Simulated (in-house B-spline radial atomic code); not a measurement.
Checks on a self-consistent run for neutral lawrencium, [Rn] 5f14 7s2 (10d5/2)1. Method: Dirac-Hartree-Fock, average of the jj configuration, Fermi nucleus of rms radius 5.94651 fm. Calculated with a B-spline radial code for spherical atoms.

```json
{"orbital": "1s1/2", "q": "2", "ε (Eh)": "-5666.52286", "<1/r>": "152.528", "<r²>": "0.000187019", "small-component weight": "0.16672"}
{"orbital": "2s1/2", "q": "2", "ε (Eh)": "-1115.03618", "<1/r>": "39.6944", "<r²>": "0.00269807", "small-component weight": "0.040276"}
{"orbital": "2p1/2", "q": "2", "ε (Eh)": "-1079.06844", "<1/r>": "39.7624", "<r²>": "0.00180532", "small-component weight": "0.040566"}
{"orbital": "2p3/2", "q": "4", "ε (Eh)": "-827.84358", "<1/r>": "25.9989", "<r²>": "0.00295582", "small-component weight": "0.032466"}
{"orbital": "3s1/2", "q": "2", "ε (Eh)": "-294.97232", "<1/r>": "14.2064", "<r²>": "0.0175719", "small-component weight": "0.014048"}
{"orbital": "3p1/2", "q": "2", "ε (Eh)": "-278.39492", "<1/r>": "14.1319", "<r²>": "0.015591", "small-component weight": "0.014038"}
{"orbital": "3p3/2", "q": "4", "ε (Eh)": "-218.32978", "<1/r>": "10.4846", "<r²>": "0.0215625", "small-component weight": "0.011665"}
{"orbital": "3d3/2", "q": "4", "ε (Eh)": "-192.88479", "<1/r>": "10.3661", "<r²>": "0.0159882", "small-component weight": "0.011521"}
{"orbital": "3d5/2", "q": "6", "ε (Eh)": "-181.69933", "<1/r>": "9.7276", "<r²>": "0.017541", "small-component weight": "0.010971"}
{"orbital": "4s1/2", "q": "2", "ε (Eh)": "-81.94727", "<1/r>": "6.07278", "<r²>": "0.079741", "small-component weight": "0.0052946"}
{"orbital": "4p1/2", "q": "2", "ε (Eh)": "-74.14013", "<1/r>": "5.96794", "<r²>": "0.078421", "small-component weight": "0.0052005"}
{"orbital": "4p3/2", "q": "4", "ε (Eh)": "-57.44016", "<1/r>": "4.75351", "<r²>": "0.102833", "small-component weight": "0.0043415"}
{"orbital": "4d3/2", "q": "4", "ε (Eh)": "-45.24012", "<1/r>": "4.57469", "<r²>": "0.0995331", "small-component weight": "0.0041047"}
{"orbital": "4d5/2", "q": "6", "ε (Eh)": "-42.31424", "<1/r>": "4.34906", "<r²>": "0.106904", "small-component weight": "0.0038997"}
{"orbital": "4f5/2", "q": "6", "ε (Eh)": "-26.25415", "<1/r>": "4.10818", "<r²>": "0.0951402", "small-component weight": "0.0035332"}
{"orbital": "4f7/2", "q": "8", "ε (Eh)": "-25.43620", "<1/r>": "4.02381", "<r²>": "0.0984803", "small-component weight": "0.0034481"}
{"orbital": "5s1/2", "q": "2", "ε (Eh)": "-20.05798", "<1/r>": "2.73606", "<r²>": "0.326088", "small-component weight": "0.0018262"}
{"orbital": "5p1/2", "q": "2", "ε (Eh)": "-16.70673", "<1/r>": "2.62355", "<r²>": "0.34627", "small-component weight": "0.0017209"}
{"orbital": "5p3/2", "q": "4", "ε (Eh)": "-12.32002", "<1/r>": "2.16579", "<r²>": "0.452699", "small-component weight": "0.0013939"}
{"orbital": "5d3/2", "q": "4", "ε (Eh)": "-7.36862", "<1/r>": "1.94302", "<r²>": "0.543435", "small-component weight": "0.0011622"}
{"orbital": "5d5/2", "q": "6", "ε (Eh)": "-6.70518", "<1/r>": "1.8511", "<r²>": "0.587482", "small-component weight": "0.0010848"}
{"orbital": "5f5/2", "q": "6", "ε (Eh)": "-1.09519", "<1/r>": "1.37632", "<r²>": "1.10541", "small-component weight": "0.00063956"}
{"orbital": "5f7/2", "q": "8", "ε (Eh)": "-0.98826", "<1/r>": "1.33194", "<r²>": "1.18861", "small-component weight": "0.00060444"}
{"orbital": "6s1/2", "q": "2", "ε (Eh)": "-3.34992", "<1/r>": "1.14236", "<r²>": "1.58307", "small-component weight": "0.00045174"}
{"orbital": "6p1/2", "q": "2", "ε (Eh)": "-2.22534", "<1/r>": "1.03013", "<r²>": "1.92047", "small-component weight": "0.00037639"}
{"orbital": "6p3/2", "q": "4", "ε (Eh)": "-1.46824", "<1/r>": "0.816712", "<r²>": "2.83625", "small-component weight": "0.00024963"}
{"orbital": "7s1/2", "q": "2", "ε (Eh)": "-0.46434", "<1/r>": "0.375172", "<r²>": "12.429", "small-component weight": "5.0921e-05"}
{"orbital": "10d5/2", "q": "1", "ε (Eh)": "-0.01254", "<1/r>": "0.0257368", "<r²>": "3645.33", "small-component weight": "8.3287e-07"}
```

Electron-electron repulsion V_ee = 13229.6145 hartree.

Question: What total energy follows from the eigenvalues?

Answer: The eigenvalues count the repulsion twice, so E = Σqε - V_ee = -24477.171 - 13229.614 = -37706.785 hartree; the run printed -37706.785.

Question: Does the Dirac virial theorem hold?

Answer: For a point nucleus E = -2c²Σq·w, with w the small-component weight. Here Σq·w = 1.002 and c = 137.0360, so the ratio E/(-2c²Σq·w) is 1.002008; the finite nucleus accounts for the departure from 1.

Question: What diamagnetic shielding (Lamb formula) and susceptibility (Langevin formula) do the radii give?

Answer: σ = (α²/3)Σq<1/r> = 976.302/(3·137.036²) = 17330 ppm, and χ = -0.79199×10⁻⁶·Σq<r²> = -2944×10⁻⁶ cm³/mol with Σq<r²> = 3717 bohr². Both are non-relativistic formulas without the paramagnetism of open shells; for so heavy an element the full relativistic shielding is larger by tens of per cent and can be twice as large.

Timing: the calculation behind this took 8.4 s on one thread (processor not recorded).
